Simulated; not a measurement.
Born–Oppenheimer molecular dynamics of ClF2H2NSi (7 atoms, charge 0, multiplicity 1). It starts from a relaxed structure.

Method: RKS LDA/6-31G.

| Quantity | Value |
| --- | --- |
| ensemble | NVE (velocity Verlet) |
| time step | 0.25 fs |
| steps asked | 100 |
| starting velocities drawn for | 1000 K |
| masses | H 2.014 u |
| seed | 963459 |

First frame:

```xyz
7
Properties=species:S:1:pos:R:3
Si 0.002 -0.003 0.078
N 0.025 -0.003 1.783
H -0.821 -0.048 2.350
H 0.903 0.045 2.299
Cl 2.019 0.083 -0.582
F -0.862 1.264 -0.591
F -0.756 -1.337 -0.586
```

**Question.** What does the run give?

**Answer.** All steps were run.

```
steps done                                               : 100
time covered                                             : 25 fs
mean temperature over the second half                    : 532 K
spread of the potential energy over the second half      : 4.9 meV per atom
mean potential energy of the second half above the start : 43.2 meV per atom
```

The conserved energy stayed within 0.075 meV per atom of its start (net change 0.0081 meV per atom), so the integration is sound. A run of 0.025 ps of so small a system gives no equilibrium averages. Limits of this set-up: no polarisation functions.

**Question.** What happens to the structure?

**Answer.** The same pairs are bonded in the first frame and the last. Pairs count as bonded within 1.25 times the sum of covalent radii (0.12 Å more for H–H). The details hang on the random start.

**Question.** How do temperature and energy run in time?

**Answer.** 
```json
{"time (fs)": "0", "T (K)": "1000", "potential energy less start (eV)": "0.000", "conserved less start (meV/atom)": "0.00"}
{"time (fs)": "0.75", "T (K)": "972", "potential energy less start (eV)": "0.018", "conserved less start (meV/atom)": "0.01"}
{"time (fs)": "1.5", "T (K)": "903", "potential energy less start (eV)": "0.063", "conserved less start (meV/atom)": "0.03"}
{"time (fs)": "2.25", "T (K)": "822", "potential energy less start (eV)": "0.115", "conserved less start (meV/atom)": "0.05"}
{"time (fs)": "3", "T (K)": "758", "potential energy less start (eV)": "0.157", "conserved less start (meV/atom)": "0.06"}
{"time (fs)": "3.75", "T (K)": "722", "potential energy less start (eV)": "0.180", "conserved less start (meV/atom)": "0.06"}
{"time (fs)": "4.5", "T (K)": "709", "potential energy less start (eV)": "0.188", "conserved less start (meV/atom)": "0.04"}
{"time (fs)": "5.25", "T (K)": "702", "potential energy less start (eV)": "0.193", "conserved less start (meV/atom)": "0.03"}
{"time (fs)": "6", "T (K)": "681", "potential energy less start (eV)": "0.206", "conserved less start (meV/atom)": "0.02"}
{"time (fs)": "6.75", "T (K)": "634", "potential energy less start (eV)": "0.237", "conserved less start (meV/atom)": "0.02"}
{"time (fs)": "7.5", "T (K)": "561", "potential energy less start (eV)": "0.284", "conserved less start (meV/atom)": "0.03"}
{"time (fs)": "8.25", "T (K)": "478", "potential energy less start (eV)": "0.338", "conserved less start (meV/atom)": "0.05"}
{"time (fs)": "9", "T (K)": "416", "potential energy less start (eV)": "0.378", "conserved less start (meV/atom)": "0.07"}
{"time (fs)": "9.75", "T (K)": "404", "potential energy less start (eV)": "0.386", "conserved less start (meV/atom)": "0.07"}
{"time (fs)": "10.5", "T (K)": "445", "potential energy less start (eV)": "0.359", "conserved less start (meV/atom)": "0.06"}
{"time (fs)": "11.25", "T (K)": "514", "potential energy less start (eV)": "0.314", "conserved less start (meV/atom)": "0.03"}
{"time (fs)": "12", "T (K)": "571", "potential energy less start (eV)": "0.277", "conserved less start (meV/atom)": "0.01"}
{"time (fs)": "12.75", "T (K)": "588", "potential energy less start (eV)": "0.267", "conserved less start (meV/atom)": "0.01"}
{"time (fs)": "13.5", "T (K)": "565", "potential energy less start (eV)": "0.281", "conserved less start (meV/atom)": "0.03"}
{"time (fs)": "14.25", "T (K)": "526", "potential energy less start (eV)": "0.307", "conserved less start (meV/atom)": "0.05"}
{"time (fs)": "15", "T (K)": "499", "potential energy less start (eV)": "0.325", "conserved less start (meV/atom)": "0.06"}
{"time (fs)": "15.75", "T (K)": "502", "potential energy less start (eV)": "0.322", "conserved less start (meV/atom)": "0.06"}
{"time (fs)": "16.5", "T (K)": "534", "potential energy less start (eV)": "0.301", "conserved less start (meV/atom)": "0.05"}
{"time (fs)": "17.25", "T (K)": "579", "potential energy less start (eV)": "0.273", "conserved less start (meV/atom)": "0.03"}
{"time (fs)": "18", "T (K)": "613", "potential energy less start (eV)": "0.250", "conserved less start (meV/atom)": "0.02"}
{"time (fs)": "18.75", "T (K)": "621", "potential energy less start (eV)": "0.245", "conserved less start (meV/atom)": "0.02"}
{"time (fs)": "19.5", "T (K)": "595", "potential energy less start (eV)": "0.262", "conserved less start (meV/atom)": "0.02"}
{"time (fs)": "20.25", "T (K)": "541", "potential energy less start (eV)": "0.297", "conserved less start (meV/atom)": "0.03"}
{"time (fs)": "21", "T (K)": "481", "potential energy less start (eV)": "0.336", "conserved less start (meV/atom)": "0.05"}
{"time (fs)": "21.75", "T (K)": "444", "potential energy less start (eV)": "0.360", "conserved less start (meV/atom)": "0.07"}
{"time (fs)": "22.5", "T (K)": "447", "potential energy less start (eV)": "0.358", "conserved less start (meV/atom)": "0.06"}
{"time (fs)": "23.25", "T (K)": "482", "potential energy less start (eV)": "0.335", "conserved less start (meV/atom)": "0.04"}
{"time (fs)": "24", "T (K)": "517", "potential energy less start (eV)": "0.312", "conserved less start (meV/atom)": "0.01"}
{"time (fs)": "24.75", "T (K)": "517", "potential energy less start (eV)": "0.313", "conserved less start (meV/atom)": "0.01"}
```

Run time: 98 s on 1 thread of Intel(R) Xeon(R) 6975P-C (Granite Rapids) (shared host), peak memory 0.11 GiB.
